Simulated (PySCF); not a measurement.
Isomers of C6H5N3.

All values: wB97X-D/def2-SVPD (PySCF) at GFN2-xTB geometries, gas phase, one conformer each. Core orbitals are frozen in the response; Δα² is half the sum of the squared differences of the principal polarisabilities.

Task: Rank by polarisability anisotropy Δα, lowest first.
A. `C#Cc1nncnc1C`
B. `c1ccc2[nH]nnc2c1`
C. `[CH2:1]=[CH:2][n:3]1[cH:4][cH:5][c:6]([C:7]#[N:8])[n:9]1` with C1–C2–N3–C4 180°
D. `C#CC1=NN=C(C)C=N1`

Result: B (8.57 Å³), A (9.73 Å³), C (10.12 Å³), D (12.17 Å³).

All values together:

```json
{"SMILES": "C=Cn1ccc(C#N)n1", "μ (D)": "6.21", "HOMO (eV)": "-9.13", "LUMO (eV)": "0.03", "α (Å³)": "13.52", "Δα (Å³)": "10.12"}
{"SMILES": "c1ccc2[nH]nnc2c1", "μ (D)": "4.09", "HOMO (eV)": "-8.93", "LUMO (eV)": "0.36", "α (Å³)": "12.75", "Δα (Å³)": "8.57"}
{"SMILES": "C#Cc1ncc(C)nn1", "μ (D)": "2.83", "HOMO (eV)": "-8.83", "LUMO (eV)": "-0.34", "α (Å³)": "13.56", "Δα (Å³)": "12.17"}
{"SMILES": "C#Cc1nncnc1C", "μ (D)": "3.50", "HOMO (eV)": "-8.85", "LUMO (eV)": "-0.49", "α (Å³)": "13.18", "Δα (Å³)": "9.73"}
```

Conformers: `[CH2:1]=[CH:2][n:3]1[cH:4][cH:5][c:6]([C:7]#[N:8])[n:9]1` with C1–C2–N3–C4 180°.

Run times: 4 timed runs behind this (TDDFT wB97X-D/def2-SVPD; inputs of 14 atoms) took 39 s to 2.1 min of wall time each, on one thread of Arm Neoverse V2 (where recorded). Some hosts were shared with other jobs.
